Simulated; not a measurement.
Input (CCSD(T)/aug-cc-pVDZ):

Input:
```yaml
crystal:
  periodic: [false, false, false]
  atoms:
    - {symbol: N, position_ang: [-0.99925183, -0.58404635, 0.01476071]}
    - {symbol: N, position_ang: [0.98020722, -0.61545350, 0.01558941]}
    - {symbol: O, position_ang: [-1.20182693, 0.54398221, -0.01378481]}
    - {symbol: O, position_ang: [1.21849096, 0.50558016, -0.01277155]}
basis:
  gaussian:
    orbitals: aug-cc-pVDZ
magnetization: {spin_polarized: false}
correlation: {method: ccsd_t, electrons: outside_noble_gas}
output: {forces: true}
```

Output:

```
Functional definition: HF
integrals: 0.10 GiB planned
902 factors; integrals over basis functions are off by at most 1.1e-3 eV
mean field: 0.24 GiB planned
mean field evaluation 1: about -7031.3187 eV, gradient 2.7e1 eV
mean field evaluation 2: about -7031.3239 eV, gradient 2.7e1 eV
mean field evaluation 4: about -7032.7269 eV, gradient 4.6e0 eV
mean field evaluation 8: about -7032.7840 eV, gradient 1.8e-1 eV
mean field evaluation 16: about -7032.7699 eV, gradient 9.1e-1 eV
mean field evaluation 32: about -7030.2885 eV, gradient 6.1e-4 eV
mean field -7032.78447670 eV, -258.4500625262 hartree, gradient 1.6e-6 eV, S^2 0.000000; 1 other end points of the search recorded, 0 dependent functions left out; unrestricted orbitals would lower it
determinant -7032.78447670 eV, -258.4500625262 hartree, with singles and doubles -7053.37143345 eV, -259.2066192324 hartree
determinant -7030.28851813 eV, -258.3583377406 hartree, with singles and doubles -7051.78695557 eV, -259.1483907442 hartree
mean field evaluation 64: about -7031.8765 eV, gradient 1.6e1 eV
mean field evaluation 96: about -7029.1677 eV, gradient 3.2e1 eV
mean field evaluation 128: about -7034.0559 eV, gradient 2.0e-4 eV
mean field evaluation 160: about -7032.7840 eV, gradient 1.3e-1 eV
mean field evaluation 192: about -7033.9756 eV, gradient 3.4e-1 eV
mean field evaluation 224: about -7034.0559 eV, gradient 7.3e-4 eV
mean field evaluation 256: about -7034.0295 eV, gradient 2.0e-1 eV
unrestricted determinant -7034.05591471 eV, -258.4967870111 hartree, S^2 1.0351
4 core orbitals not correlated
reference -7032.78447670 eV, -258.4500625262 hartree; 11, 11 occupied and 77, 77 virtual orbitals, 902 factors
densities: 0.47 GiB planned
second order -20.76861013 eV of doubles, -0.00000000 eV of singles
coupled cluster: 0.35 GiB planned
cycle   1  -20.53668558 eV  change   -5.0e-1 eV  update   3.0e-2
cycle   2  -20.57728725 eV  change   -4.1e-2 eV  update   7.5e-3
cycle   3  -20.57586385 eV  change    1.4e-3 eV  update   3.9e-3
cycle   4  -20.57802989 eV  change   -2.2e-3 eV  update   9.3e-4
cycle   5  -20.57782044 eV  change    2.1e-4 eV  update   3.6e-4
cycle   6  -20.57816484 eV  change   -3.4e-4 eV  update   1.2e-4
cycle   7  -20.57810190 eV  change    6.3e-5 eV  update   5.1e-5
cycle   8  -20.57814834 eV  change   -4.6e-5 eV  update   1.9e-5
cycle   9  -20.57813621 eV  change    1.2e-5 eV  update   6.3e-6
cycle  10  -20.57813514 eV  change    1.1e-6 eV  update   2.6e-6
cycle  11  -20.57813533 eV  change   -1.9e-7 eV  update   6.9e-7
coupled cluster: 0.35 GiB planned
perturbative correction -1.13741101 eV, -0.0417990837 hartree
the calculation of the forces begins
Total energy: -7054.50002304 eV, -259.2480941350 hartree
Atom 0 at    -0.999252    -0.584046     0.014761 Å, force    -0.178004    -2.623921     0.066389 eV/Å
Atom 1 at     0.980207    -0.615453     0.015589 Å, force     0.094615    -2.628247     0.066503 eV/Å
Atom 2 at    -1.201827     0.543982    -0.013785 Å, force    -0.450948     2.633900    -0.066652 eV/Å
Atom 3 at     1.218491     0.505580    -0.012772 Å, force     0.534337     2.618268    -0.066240 eV/Å
Dipole moment:     0.000151     0.009492    -0.000240 e Å
```
